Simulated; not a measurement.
## Molecular dynamics of C3H8BFOSi

Input file:

```yaml
crystal:
  periodic: [false, false, false]
  atoms:
    - { symbol: C, position_ang: [-2.012935, 0.297926, -0.118494] }
    - { symbol: C, position_ang: [-0.725338, -0.287947, 0.588439] }
    - { symbol: O, position_ang: [-0.894748, 0.005243, 2.021837] }
    - { symbol: F, position_ang: [-0.664167, -1.693633, 0.383894] }
    - { symbol: C, position_ang: [0.61018, 0.361632, 0.027339] }
    - { symbol: B, position_ang: [1.974993, -0.068571, 0.480274] }
    - { symbol: Si, position_ang: [2.005128, -0.067109, -1.390362] }
    - { symbol: H, position_ang: [-1.971899, 0.100832, -1.205755] }
    - { symbol: H, position_ang: [-2.919682, -0.177186, 0.299634] }
    - { symbol: H, position_ang: [-2.070456, 1.389098, 0.04871] }
    - { symbol: H, position_ang: [0.050312, -0.236379, 2.37872] }
    - { symbol: H, position_ang: [0.410164, 1.373047, -0.370932] }
    - { symbol: H, position_ang: [2.29877, -0.832742, 1.312128] }
    - { symbol: H, position_ang: [1.899744, 1.091022, -2.263636] }
    - { symbol: H, position_ang: [1.988133, -1.305933, -2.162495] }
magnetization:
  spin_polarized: true
basis:
  gaussian: { orbitals: STO-3G }
hamiltonian:
  xc: pbe
  dispersion: d4
md:
  timestep: 0.5
  n_steps: 237
  ensemble: nvt_langevin
  temperature: 2000.0
  initial_velocities: maxwell_boltzmann
  seed: 150423
  friction: 0.005
```

Command:

```bash
$ dft run input.yaml --threads 1 --pin off --max-ram 2048MiB --backend cpu --events-out ev --progress --plain --runs-dir out
```

It starts from a relaxed structure.

Output, in part (step lines, the closing report, with atoms numbered from 0):

```
md step     0: t =     0.00 fs  T =  1866.7 K  F+E_penalty+E_count = -16336.37350256 eV  E_kin = 3.619280 eV  (30 SCF iters)
[... lines left out ...]
Total energy: -16334.49371578 eV, -600.2815721373 hartree
Atom 0 at    -1.452628     0.946158     0.698592 Å, force     0.982951    -1.088927     3.609780 eV/Å
Atom 1 at    -0.577007    -0.292429     1.324507 Å, force     1.925525    -0.383262    -3.051108 eV/Å
Atom 2 at    -0.346363    -0.266907     2.744259 Å, force    -0.213154     0.606966     0.730914 eV/Å
Atom 3 at    -1.259043    -1.419543     0.881867 Å, force    -1.072901    -1.157185     0.466563 eV/Å
Atom 4 at     0.951084    -0.451812     0.494085 Å, force    -1.217281     0.400709     0.606831 eV/Å
Atom 5 at     1.513253    -1.602853    -0.267739 Å, force     0.049754     0.971272     0.884237 eV/Å
Atom 6 at     2.014597    -0.189889    -1.405942 Å, force    -2.191271    -0.189505    -2.047437 eV/Å
Atom 7 at    -1.650384     0.438423    -0.273479 Å, force    -0.437253     1.786949    -0.176867 eV/Å
Atom 8 at    -2.291378     1.056400     1.419896 Å, force    -0.932220    -0.896958    -0.846996 eV/Å
Atom 9 at    -1.001083     1.935149     0.955720 Å, force     0.783584    -0.264432    -1.921158 eV/Å
Atom 10 at     0.491287    -0.867298     2.881619 Å, force    -0.276777    -0.062794    -0.354455 eV/Å
Atom 11 at     1.475836     0.230612     1.154832 Å, force     1.461847     0.947123    -0.414944 eV/Å
Atom 12 at     1.090193    -2.652456    -0.477679 Å, force    -0.368030    -0.633248    -0.373446 eV/Å
Atom 13 at     2.785136     1.047635    -1.396932 Å, force     0.028018     0.014530     0.547124 eV/Å
Atom 14 at     1.145979    -0.140655    -2.781343 Å, force     1.477208    -0.051236     2.340963 eV/Å
Dipole moment:     0.295261     0.269824    -0.044852 e Å
```

The steps, from the saved trajectory:

```tsv
time (fs)	T (K)	potential energy less start (eV)
0.0	1867	0.000
3.5	1102	1.505
7.0	743	2.164
10.5	1141	1.332
14.0	897	1.674
17.5	846	1.825
21.0	1078	1.269
24.5	930	1.646
28.0	912	1.941
31.5	1477	1.005
35.0	981	2.026
38.5	876	2.057
42.0	1241	1.382
45.5	1209	1.513
49.0	780	2.320
52.5	1409	1.271
56.0	1034	2.133
59.5	1401	1.460
63.0	1273	1.812
66.5	1039	1.960
70.0	932	2.050
73.5	1284	1.416
77.0	1035	1.960
80.5	1332	1.282
84.0	1108	1.836
87.5	1076	1.793
91.0	1073	1.692
94.5	1326	1.319
98.0	1117	1.687
101.5	1284	1.181
105.0	1049	1.534
108.5	1138	1.549
112.0	1124	1.461
115.5	898	1.887
```

The run went to its last step. The mean temperature of the second half is 43 % below the set value. A run of 0.12 ps of so small a system gives no equilibrium averages. Limits of this set-up: minimal basis.

The same pairs are bonded in the first frame and the last. Pairs count as bonded within 1.25 times the sum of covalent radii (0.12 Å more for H–H).

Last frame:

```xyz
15
Properties=species:S:1:pos:R:3
C -1.453 0.946 0.699
C -0.577 -0.292 1.325
O -0.346 -0.267 2.744
F -1.259 -1.419 0.882
C 0.951 -0.452 0.494
B 1.513 -1.603 -0.268
Si 2.015 -0.190 -1.406
H -1.650 0.438 -0.274
H -2.291 1.056 1.420
H -1.001 1.935 0.956
H 0.491 -0.867 2.882
H 1.476 0.231 1.155
H 1.090 -2.652 -0.478
H 2.785 1.048 -1.397
H 1.146 -0.141 -2.781
```

Time of the run: 19 min on 1 thread of Arm Neoverse V2, with other jobs on the host, peak memory 0.14 GiB.
